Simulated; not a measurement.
Start from `FC(F)(F)C(Cl)Cl` and change one atom or group to get `F[SiH](Cl)C(F)(F)F`.

PBE0-D4/def2-TZVP geometries, multiplicity 1.

```csv
property,`FC(F)(F)C(Cl)Cl`
HOMO energy (B3LYP/def2-TZVPP) / eV,-9.00
LUMO energy (B3LYP/def2-TZVPP) / eV,-0.70
size of the dipole moment (ωB97M-V/def2-TZVPP) / D,1.31
LUMO energy (PBE0/def2-TZVPP) / eV,-0.41
LUMO energy (ωB97M-V/def2-TZVPP) / eV,1.83
HOMO–LUMO gap (PBE0/def2-TZVPP) / eV,8.87
```

Q: Give the same properties after the change, and the shifts. (Estimate.)

A: Computed: 
```json
{"property": "HOMO energy (B3LYP/def2-TZVPP) / eV", "`F[SiH](Cl)C(F)(F)F`": "-9.38", "shift": "-0.38"}
{"property": "LUMO energy (B3LYP/def2-TZVPP) / eV", "`F[SiH](Cl)C(F)(F)F`": "-0.53", "shift": "0.17"}
{"property": "size of the dipole moment (ωB97M-V/def2-TZVPP) / D", "`F[SiH](Cl)C(F)(F)F`": "1.63", "shift": "0.32"}
{"property": "LUMO energy (PBE0/def2-TZVPP) / eV", "`F[SiH](Cl)C(F)(F)F`": "-0.31", "shift": "0.10"}
{"property": "LUMO energy (ωB97M-V/def2-TZVPP) / eV", "`F[SiH](Cl)C(F)(F)F`": "1.56", "shift": "-0.27"}
{"property": "HOMO–LUMO gap (PBE0/def2-TZVPP) / eV", "`F[SiH](Cl)C(F)(F)F`": "9.29", "shift": "0.42"}
```

With PBE0 the HOMO falls by 0.32 eV and the LUMO rises by 0.10 eV, so the gap widens by about 0.42 eV. PBE moves the HOMO by -0.24 eV and ωB97M-V by -0.30 eV. Dipoles are sizes alone; their direction can turn.

B3LYP here is the variant with VWN-RPA as its local correlation; programs differ in this.

Positive LUMOs are unbound, so they and the gaps depend on the basis.

Wall times of runs on species here (8 atoms): PBE0-D4/def2-TZVPP single point (2 runs), 3.9 to 4.1 s each; B97M-V/def2-TZVPP single point (2 runs), 9 to 10 s each; wB97M-V/def2-TZVPP single point (2 runs), 12 to 14 s each; PBE0-D4/def2-TZVP relaxation (2 runs), 33 to 44 s each; PBE0-D4/def2-TZVP vibrational analysis (2 runs), 2.7 to 2.8 min each. They ran on 4 threads of Arm Neoverse V1 (where recorded). Some hosts were shared, and the program was a development build.
